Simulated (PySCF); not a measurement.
## The second ionisation energy along the noble gases

Calculated with PySCF 2.14 from differences of total energies of unrestricted determinants, without spin-orbit coupling. Values in eV. The last column holds reference values (NIST; (s) semi-empirical, (t) theoretical, else measured). Unmarked ones compare directly (S terms, centres of terms, or small fine structure); those marked * lie between the lowest fine-structure levels and include a spin-orbit shift.

```tsv
element	configurations	LDA	PBE	PBE0	r2SCAN	MP2 (valence)	SCS-MP2 (valence)	reference
He (aug-cc-pV5Z, non-relativistic)	1s1 → no electrons	52.835	54.252	54.332	54.426	n/a	n/a	54.418 (t)
Ne (aug-cc-pV5Z, non-relativistic)	[He] 2s2 2p5 → [He] 2s2 2p4	41.449	41.145	41.008	41.138	40.950	40.974	40.963 *
Ar (aug-cc-pV(5+d)Z, non-relativistic)	[Ne] 3s2 3p5 → [Ne] 3s2 3p4	27.829	27.592	27.606	27.671	27.549	27.577	27.630 *
Kr (aug-cc-pV5Z-PP with ECP10MDF, ECP)	[Ar] 3d10 4s2 4p5 → [Ar] 3d10 4s2 4p4	24.551	24.251	24.302	24.398	24.257	24.285	24.360 *
Xe (aug-cc-pV5Z-PP with ECP28MDF, ECP)	[Kr] 4d10 5s2 5p5 → [Kr] 4d10 5s2 5p4	21.366	21.050	21.099	21.116	20.982	21.013	20.975 (s) *
Rn (aug-cc-pV5Z-PP with ECP60MDF, ECP)	[Xe] 4f14 5d10 6s2 6p5 → [Xe] 4f14 5d10 6s2 6p4	20.161	19.820	19.858	19.814	19.695	19.728	18.99 ± 0.06 (t) *
```

For a one-electron ion UHF is exact up to the basis, with infinite nuclear mass and no QED.

For Rn a determinant mixes LS terms or the coupling is close to jj, so these rows are model values.

"Valence" correlates the outer s and p shells and, in groups 3 to 12 and the f block, the outer d or f shell, open or full, or the next shell where the ion has no valence electron left; the wider scheme adds the next inner shell.
